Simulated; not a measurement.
Dy II, configuration [Kr] 4d10 4f10 5s2 5p5.75 6s1 5d0.25 (fractional occupations, a model configuration). Calculated with a radial shooting solver on a logarithmic mesh with Libxc functionals: scalar-relativistic Kohn-Sham, BLYP, spin-polarised, spherical densities, point nucleus; open shells are filled with parallel spins first (spin-orbit coupling, left out, can overturn this in heavy ions).

Unscreened Slater integrals over Kohn-Sham orbitals (cm^-1). They are taken over the spin-up orbitals.

| integral | value |
|---|---|
| F0(5d,5d) | 73820 |
| F2(5d,5d) | 36654 |
| F4(5d,5d) | 23552 |
| F0(5d,6s) | 60879 |
| G2(5d,6s) | 21742 |
| F0(5d,4f) | 97439 |
| F2(5d,4f) | 21578 |
| F4(5d,4f) | 10298 |
| G1(5d,4f) | 11511 |
| G3(5d,4f) | 8511.0 |
| G5(5d,4f) | 6287.7 |
| F0(5d,5p) | 90693 |
| F2(5d,5p) | 39312 |
| G1(5d,5p) | 43663 |
| G3(5d,5p) | 26477 |
| F0(6s,6s) | 54677 |
| F0(6s,4f) | 70972 |
| G3(6s,4f) | 2742.7 |
| F0(6s,5p) | 67788 |
| G1(6s,5p) | 5441.6 |
| F0(4f,4f) | 242160 |
| F2(4f,4f) | 111850 |
| F4(4f,4f) | 69576 |
| F6(4f,4f) | 49892 |
| F0(4f,5p) | 154190 |
| F2(4f,5p) | 53135 |
| G2(4f,5p) | 29219 |
| G4(4f,5p) | 22082 |
| F0(5p,5p) | 129090 |
| F2(5p,5p) | 69127 |

Derived for the open shells (J is the average intra-shell exchange parameter used in DFT+U). 4f: F4/F2 = 0.622, F6/F2 = 0.446, J = (286 F2 + 195 F4 + 250 F6)/6435 = 9018 cm^-1. 5p: J = F2/5 = 13830 cm^-1. 5d: Racah B = F2/49 - 5 F4/441 = 481.0 cm^-1, C = 35 F4/441 = 1869 cm^-1, C/B = 3.89, F4/F2 = 0.643, J = (F2 + F4)/14 = 4300 cm^-1.

The calculation behind this took 0.43 s on one thread (processor not recorded).
